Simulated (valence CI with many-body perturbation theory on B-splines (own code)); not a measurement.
E1 line list for Rn⁵⁵⁺

Method: relativistic CI+MBPT: three valence electrons over a frozen Dirac-Fock core [Ar] 3d10, a basis of 11 s, 11 p, 9 d, 7 f, 5 g, 2 h, 1 i functions for each j, with the one-electron correlation potential Σ1, the two-electron term Σ2, the three-electron term Σ3, Breit, model QED; selected CI, second order for the rest (own B-spline code, finite nucleus).

The last digits are not significant, and no measured levels were compared; by estimate large intervals hold to a few tenths of a per cent, small ones and those within an open d or f shell to about a per cent.

Lines 201 to 250 of 278 in falling wavelength, among levels below 7849.5 × 10³ cm⁻¹, chosen from the strongest by gf and those to the six lowest levels. Wavelengths and rates use the calculated energies. Electric multipoles are in the length gauge, E1 and E2 with the static RPA response of the core. Weak lines are less certain than strong ones. Lines between different terms over intervals too small for the method are left out, as are lines whose strength nearly cancels. The highest levels of a list are the least certain.

Levels are named by their leading jj configuration (3d3/2^4 stands for four electrons in 3d with j = 3/2), which in mixed levels can hold well under half, so a name can repeat and another be missing. Letters in brackets count levels of one name in rising energy.

```tsv
λ vac (Å)	Upper	Lower	A (s⁻¹)	S (a.u.)
29.19	(4s^2 4d3/2) J=3/2	(4s^2 4p1/2) J=1/2	3.53e+12	1.73e-01
29.16	(4s 4p3/2 4d3/2) J=3/2 [a]	(4s 4p1/2 4p3/2) J=3/2 [a]	2.17e+12	1.06e-01
29.15	(4s 4p3/2 4d3/2) J=1/2 [b]	(4s 4p1/2 4p3/2) J=1/2	2.62e+12	6.42e-02
29.15	(4s 4p3/2 4d3/2) J=1/2 [a]	(4s 4p1/2 4p3/2) J=3/2 [a]	2.40e+12	5.86e-02
29.14	(4s 4p3/2 4d3/2) J=5/2 [a]	(4s 4p1/2 4p3/2) J=3/2 [a]	1.19e+12	8.70e-02
29.12	(4s 4p1/2 4d3/2) J=3/2 [b]	(4s 4p1/2^2) J=1/2	3.83e+12	1.87e-01
28.99	(4s 4p3/2 4d3/2) J=1/2 [b]	(4s 4p1/2 4p3/2) J=3/2 [b]	1.75e+11	4.22e-03
28.96	(4s 4p3/2 4d3/2) J=5/2 [b]	(4s 4p1/2 4p3/2) J=3/2 [b]	2.09e+12	1.50e-01
28.78	(4s 4d3/2^2) J=5/2	(4s 4p1/2 4d3/2) J=5/2	2.49e+12	1.76e-01
28.60	(4s 4d3/2^2) J=3/2	(4s 4p1/2 4d3/2) J=3/2 [a]	2.40e+12	1.11e-01
28.58	(4s 4p3/2 4d3/2) J=3/2 [b]	(4s 4p1/2 4p3/2) J=5/2	6.78e+09	3.13e-04
28.01	(4s 4p3/2 4d3/2) J=5/2 [b]	(4s 4p1/2 4p3/2) J=5/2	5.70e+10	3.71e-03
27.89	(4s 4p3/2 4d3/2) J=3/2 [b]	(4s 4p1/2 4p3/2) J=3/2 [a]	1.81e+10	7.74e-04
27.77	(4s 4p3/2 4d5/2) J=5/2 [a]	(4s 4p1/2 4p3/2) J=3/2 [b]	1.43e+10	9.08e-04
27.36	(4s 4p3/2 4d3/2) J=1/2 [b]	(4s 4p1/2 4p3/2) J=3/2 [a]	7.07e+07	1.43e-06
27.34	(4s 4p3/2 4d3/2) J=5/2 [b]	(4s 4p1/2 4p3/2) J=3/2 [a]	2.51e+09	1.52e-04
27.31	(4s 4p3/2 4d5/2) J=3/2 [a]	(4s 4p1/2 4p3/2) J=3/2 [b]	1.08e+11	4.35e-03
27.11	(4p1/2^2 4d3/2) J=3/2	(4s^2 4p3/2) J=3/2	1.19e+08	4.68e-06
26.89	(4s 4p3/2 4d5/2) J=5/2 [a]	(4s 4p1/2 4p3/2) J=5/2	2.97e+10	1.71e-03
26.48	(4s 4p3/2 4d5/2) J=7/2 [a]	(4s 4p1/2 4p3/2) J=5/2	1.76e+11	1.29e-02
26.45	(4s 4p3/2 4d5/2) J=1/2	(4s 4p1/2 4p3/2) J=3/2 [b]	7.12e+10	1.30e-03
26.45	(4s 4p3/2 4d5/2) J=3/2 [a]	(4s 4p1/2 4p3/2) J=5/2	6.00e+08	2.19e-05
26.36	(4s 4p1/2 4d5/2) J=3/2	(4s 4p1/2^2) J=1/2	2.34e+11	8.46e-03
26.28	(4s 4p3/2 4d5/2) J=5/2 [a]	(4s 4p1/2 4p3/2) J=3/2 [a]	4.09e+08	2.20e-05
26.19	(4s 4p3/2 4d5/2) J=3/2 [b]	(4s 4p1/2 4p3/2) J=3/2 [b]	1.17e+08	4.16e-06
25.96	(4s 4p3/2 4d5/2) J=5/2 [b]	(4s 4p1/2 4p3/2) J=3/2 [b]	1.53e+10	7.93e-04
25.91	(4s 4p3/2 4d5/2) J=7/2 [b]	(4s 4p1/2 4p3/2) J=5/2	5.32e+08	3.66e-05
25.86	(4s 4p3/2 4d5/2) J=3/2 [a]	(4s 4p1/2 4p3/2) J=3/2 [a]	2.33e+10	7.95e-04
25.40	(4s 4p3/2 4d5/2) J=3/2 [b]	(4s 4p1/2 4p3/2) J=5/2	1.45e+10	4.68e-04
25.19	(4s 4p3/2 4d5/2) J=5/2 [b]	(4s 4p1/2 4p3/2) J=5/2	2.63e+10	1.24e-03
25.09	(4s 4p3/2 4d5/2) J=1/2	(4s 4p1/2 4p3/2) J=3/2 [a]	3.93e+09	6.13e-05
24.85	(4s 4p3/2 4d5/2) J=3/2 [b]	(4s 4p1/2 4p3/2) J=3/2 [a]	5.77e+09	1.75e-04
24.65	(4s 4p3/2 4d5/2) J=5/2 [b]	(4s 4p1/2 4p3/2) J=3/2 [a]	2.12e+10	9.40e-04
24.26	(4p1/2^2 4d5/2) J=5/2	(4s^2 4p3/2) J=3/2	2.80e+07	1.19e-06
21.69	(4p1/2 4p3/2^2) J=3/2	(4s 4p1/2^2) J=1/2	2.86e+09	5.75e-05
21.60	(4s 4p1/2 4f5/2) J=5/2 [a]	(4s^2 4p3/2) J=3/2	5.25e+07	1.57e-06
21.53	(4p3/2^3) J=3/2	(4s 4p1/2 4p3/2) J=3/2 [b]	9.56e+07	1.88e-06
21.43	(4s 4p3/2^2) J=1/2	(4s^2 4p1/2) J=1/2	7.26e+09	7.06e-05
21.29	(4p1/2 4p3/2^2) J=1/2	(4s 4p1/2^2) J=1/2	6.18e+09	5.89e-05
21.29	(4s 4p3/2^2) J=3/2	(4s^2 4p1/2) J=1/2	1.44e+08	2.73e-06
21.22	(4p1/2^2 4f5/2) J=5/2	(4s 4p1/2 4p3/2) J=3/2 [b]	9.35e+08	2.65e-05
21.11	(4s 4p1/2 4f5/2) J=5/2 [b]	(4s^2 4p3/2) J=3/2	5.22e+08	1.45e-05
21.08	(4s 4p1/2 4f5/2) J=3/2	(4s^2 4p3/2) J=3/2	1.19e+09	2.19e-05
20.99	(4p3/2^3) J=3/2	(4s 4p1/2 4p3/2) J=5/2	4.00e+09	7.31e-05
20.70	(4p1/2^2 4f5/2) J=5/2	(4s 4p1/2 4p3/2) J=5/2	4.76e+08	1.25e-05
20.62	(4p3/2^3) J=3/2	(4s 4p1/2 4p3/2) J=3/2 [a]	3.87e+06	6.69e-08
20.58	(4s 4p1/2 4f7/2) J=5/2	(4s^2 4p3/2) J=3/2	2.96e+08	7.64e-06
20.34	(4p1/2^2 4f5/2) J=5/2	(4s 4p1/2 4p3/2) J=3/2 [a]	2.74e+07	6.82e-07
20.18	(4p1/2^2 4f7/2) J=7/2	(4s 4p1/2 4p3/2) J=5/2	4.51e+08	1.46e-05
19.77	(4s 4p3/2 4d3/2) J=3/2 [a]	(4s 4p1/2^2) J=1/2	2.80e+08	4.27e-06
```

The run behind this took 96 s on one thread of Arm Neoverse V2. The host was shared, so the time is rough.
